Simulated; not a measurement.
The seaborgium ion Sg40+, 66 electrons, occupied as [Xe] 4f10 6s2 (not the ground configuration). All-electron calculation, scalar-relativistic Kohn-Sham, r2SCAN, spin-unpolarised, spherical densities, finite nucleus; meta-GGA in the generalised Kohn-Sham scheme; Fermi nuclear charge, rms radius 5.97 fm (estimated from 0.836 A^(1/3) + 0.57 fm). Program: a radial shooting solver on a logarithmic mesh with Libxc functionals.

Radial electron density D(r) = 4 pi r^2 rho(r):

r (bohr),D(r) (e/bohr)
0.001611,78.63
0.001845,88.87
0.002114,99.65
0.002422,110.8
0.002775,121.9
0.003179,132.6
0.003642,142.5
0.004173,151.0
0.004781,157.5
0.005477,161.4
0.006275,162.5
0.00719,160.7
0.008237,156.4
0.009437,150.4
0.01081,144.2
0.01239,139.7
0.01419,139.1
0.01626,144.0
0.01863,155.3
0.02134,172.0
0.02445,191.2
0.02801,208.1
0.03209,217.7
0.03706,215.9
0.04246,203.5
0.04865,186.3
0.05574,173.1
0.06386,172.1
0.07316,184.8
0.08382,203.4
0.09603,213.5
0.11,204.0
0.126,176.1
0.1444,145.0
0.1654,128.7
0.1895,132.8
0.2172,144.0
0.2488,143.1
0.285,122.4
0.3266,91.54
0.3741,64.64
0.4286,47.07
0.4911,35.01
0.5626,24.54
0.6446,15.91
0.7385,9.998
0.8461,5.966
0.9694,2.963
1.111,1.072
1.272,0.2588
1.458,0.03914
1.67,0.003502
1.913,0.0001738

D(r) has 4 maxima, at r = 0.00618, 0.0339, 0.0968, 0.232 bohr, and minima at 0.0135, 0.0604, 0.171 bohr, inside which lie 1.79, 10.61, 29.95 electrons.

Cost: the calculation behind this took 0.1 s of wall time on one thread (processor not recorded).
